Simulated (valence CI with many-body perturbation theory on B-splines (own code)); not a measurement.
Values are calculated unless marked as measured or tabulated.
# Ladder of approximations for Rf XXIV

Method: relativistic CI+MBPT: three valence electrons over a frozen Dirac-Fock core [Xe] 4f14 5d10, radial functions for each j: 8 s, 8 p, 9 d, 9 f, 6 g, 3 h, 2 i, with the one-electron correlation potential Σ1, the two-electron term Σ2, the three-electron term Σ3, Breit, model QED; selected CI, second order for the rest (own B-spline code, finite nucleus).

No measured levels were compared; by estimate terms of the open shell hold to a few per cent of their energy, and close levels can change places; configurations with another count of f electrons can be misplaced by thousands of cm⁻¹. Core correlation moves these levels by up to 13000 cm⁻¹, and in measured spectra 5 to 20 % of such shifts remained as error; rates that hang on mixing are uncertain with them. The start configuration was taken from a lighter ion of the sequence.

Each rung adds one term. CI alone is the Dirac-Coulomb CI over the frozen core; QED comes last and gives the full result, which names the levels. Energies are above (5f5/2 6s^2) J=5/2 on the same rung, in cm⁻¹.

Levels are named by their leading jj configuration (3d3/2^4 stands for four electrons in 3d with j = 3/2), which in mixed levels can hold well under half, so a name can repeat and another be missing. Letters in brackets count levels of one name in rising energy.

```tsv
Level	CI alone	+ Σ1	+ Σ2	+ Σ3	+ Breit	Full
(5f7/2 6s^2) J=7/2	38007	39117	39504	39476	38433	38592
(5f5/2^2 6s) J=7/2	70496	73085	65255	65451	61406	57110
(5f5/2^2 6s) J=9/2	77481	80123	73172	73320	69173	64871
(5f5/2^2 6s) J=3/2	83470	86159	78054	78243	74265	69980
(5f5/2^2 6s) J=5/2	89035	91755	84141	84313	80281	75990
(5f5/2 5f7/2 6s) J=11/2 [a]	107632	111351	104566	104741	99588	95444
(5f5/2 5f7/2 6s) J=9/2 [a]	111079	114727	107936	108099	103078	98919
(5f5/2 5f7/2 6s) J=7/2 [a]	112606	116308	109172	109369	104391	100247
(5f5/2 5f7/2 6s) J=9/2 [b]	119419	123111	116777	116874	111785	107615
(5f5/2^2 6s) J=1/2	122037	124931	115657	115861	111881	107615
(5f5/2 5f7/2 6s) J=5/2 [a]	121723	125342	118121	118265	113409	109233
(5f5/2 5f7/2 6s) J=7/2 [b]	123109	126833	120505	120648	115613	111451
(5f5/2 5f7/2 6s) J=13/2	128769	132898	125519	125693	120109	116014
(5f5/2 5f7/2 6s) J=3/2 [a]	137745	141482	132647	132825	127995	123845
(5f5/2 5f7/2 6s) J=5/2 [b]	137125	140869	132946	133080	128136	123975
(5f5/2 5f7/2 6s) J=11/2 [b]	140494	144356	135929	136030	130724	126568
(5f5/2 5f7/2 6s) J=3/2 [b]	146547	150375	141921	142102	137199	133048
(5f5/2^3) J=9/2	165750	170882	155344	155274	147273	138754
(5f7/2^2 6s) J=9/2	152935	157743	151865	152029	146014	142014
(5f5/2 5f7/2 6s) J=1/2	156228	159941	151553	151784	147051	142860
(5f7/2^2 6s) J=13/2	159469	163896	155488	155643	149785	145732
(5f7/2^2 6s) J=7/2	163195	167981	162055	162163	156165	152139
(5f7/2^2 6s) J=11/2	165962	170619	162945	163011	156967	152934
(5f5/2^3) J=3/2	187188	192386	176108	176238	168450	159939
(5f7/2^2 6s) J=5/2	175325	180185	172572	172728	166839	162841
(5f5/2^2 5f7/2) J=11/2 [a]	196561	202760	187780	187754	178739	170362
(5f7/2^2 6s) J=3/2	184921	189676	182051	182257	176459	172422
(5f5/2^3) J=5/2	201460	206788	190114	190144	182261	173771
(5f5/2^2 5f7/2) J=9/2 [a]	209597	215773	200727	200527	191633	183250
(5f5/2^2 5f7/2) J=13/2	215071	221536	205892	205851	196502	188154
(5f5/2^2 5f7/2) J=3/2 [a]	215788	222048	206717	207087	198340	189970
```

Q: How does the ionisation energy move along the ladder, and which term matters most?

A: CI alone 533.11, + Σ1 535.94, + Σ2 537.13, + Σ3 537.10, + Breit 537.11, + QED 537.22 eV. The largest step is Σ1, 2.82 eV.

The run behind this took 4 min on one thread of Intel Xeon Platinum 8259CL (Skylake/Cascade Lake). The host was shared, so the time is rough.
